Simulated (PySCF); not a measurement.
Gas-phase reaction: 3 GeHF3 + NF3 = 3 GeF4 + NH3

Energies from PySCF, thermal terms from the rigid-rotor harmonic-oscillator model, ideal gas at 1 bar. † marks an energy on the PBE0/def2-TZVP geometry and frequencies; other levels use their own. All species are closed-shell singlets. B3LYP is the form with VWN-RPA correlation. Ge: all electrons, no relativistic terms. GeHF3: computed as isolated molecules; such fragments, hydroxides, amides, oligomers or adducts are transient or little studied in the gas.

```csv
level,"ΔH°(298 K), kJ"
B3LYP/def2-TZVP†,-777
BLYP/def2-TZVP†,[?]
PBE/def2-SVP,-688
PBE0/def2-QZVP†,[?]
r2SCAN/def2-TZVP†,[?]
ωB97M-V/def2-TZVP†,-793
```

### Question
What belongs in the gaps?

### Answer

- BLYP/def2-TZVP†, ΔH°(298 K), kJ: -732
- PBE0/def2-QZVP†, ΔH°(298 K), kJ: -790
- r2SCAN/def2-TZVP†, ΔH°(298 K), kJ: -782
